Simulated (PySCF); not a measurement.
# Polarisability and C₆ of U⁵⁵⁺ (uranium, charge +55)

[Kr] 4d1, 2D determinant. Computed with PySCF 2.14 in an uncontracted even-tempered set (18 s from 7.7 bohr⁻², ratio 2.5; 14 p from 10 bohr⁻², ratio 2.5; 8 d from 10 bohr⁻², ratio 2.5; 4 f from 41 bohr⁻², ratio 2.7; 3 g from 61 bohr⁻², ratio 2.7), with scalar relativity by spin-free X2C-1e. Coupled (time-dependent) response in atomic units; α is the mean over directions.

```csv
method,mean α (bohr³),"α xx, yy, zz",C₆ (like pair),S(−4)
UHF,0.01505,"0.01456, 0.01456, 0.01605",0.003082,6.166e-05
```

S(−4) is the Cauchy moment in α(ω) = α(0) + S(−4) ω² + …

Spin-orbit coupling is absent.

α(iu) at UHF:

```
u (hartree)  α(iu) (bohr³)
          0        0.01505
       2.00        0.01481
       4.00        0.01414
       8.00        0.01202
       12.0       0.009740
       16.0       0.007839
       20.0       0.006394
       30.0       0.004198
       40.0       0.003068
       60.0       0.001971
        100       0.001114
```

For an ion, C₆ is the dispersion term alone; charge-induced terms of lower order in 1/R come first.

The components differ because the open shell of this determinant is not spherical; for a pure term their mean is the scalar polarisability.

Spin-orbit coupling, absent here, splits the open shell strongly.
